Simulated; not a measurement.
The structure below was handed to an optimiser as a first guess. [Ti(OH)3]+ (intended: SMILES [OH][Ti+]([OH])[OH]), every atom displaced at random, sigma 0.10 A.

```xyz
7

Ti     0.0420    -0.0100    -0.1911
O      1.5180    -0.3010    -0.4765
H      2.4054    -0.5033    -1.0279
O     -0.3604    -0.7036     1.4872
H     -0.7071    -1.0098     2.2609
O     -1.1952     1.0669    -0.8023
H     -1.7027     1.4607    -1.2504
```
Charge +1, spin multiplicity 1.

Problem. Describe the outcome of relaxing it with PBE0/def2-TZVP, restricted.

Solution. After 13 energy evaluations the energy has fallen by 71.7 kcal/mol and the intended bonds are there. The end point (C3): minimum.

Final geometry:
```xyz
7

Ti     0.1628     0.3722     0.2153
O      1.5160    -0.1122    -0.7428
H      2.2283    -0.7164    -0.9833
O     -0.2304    -0.6669     1.5381
H     -0.8492    -1.1514     2.0971
O     -1.1813     1.0174    -0.6571
H     -1.6462     1.2573    -1.4673
```

Bonds are judged by distance (1.2 times the sum of covalent radii, 1.32 for bridging hydrogen, 1.5 where pieces are held stiffly; atoms across a flat four-ring of two O, N, S or halogen bridges, and doubly bridged s-block atoms, are not joined).
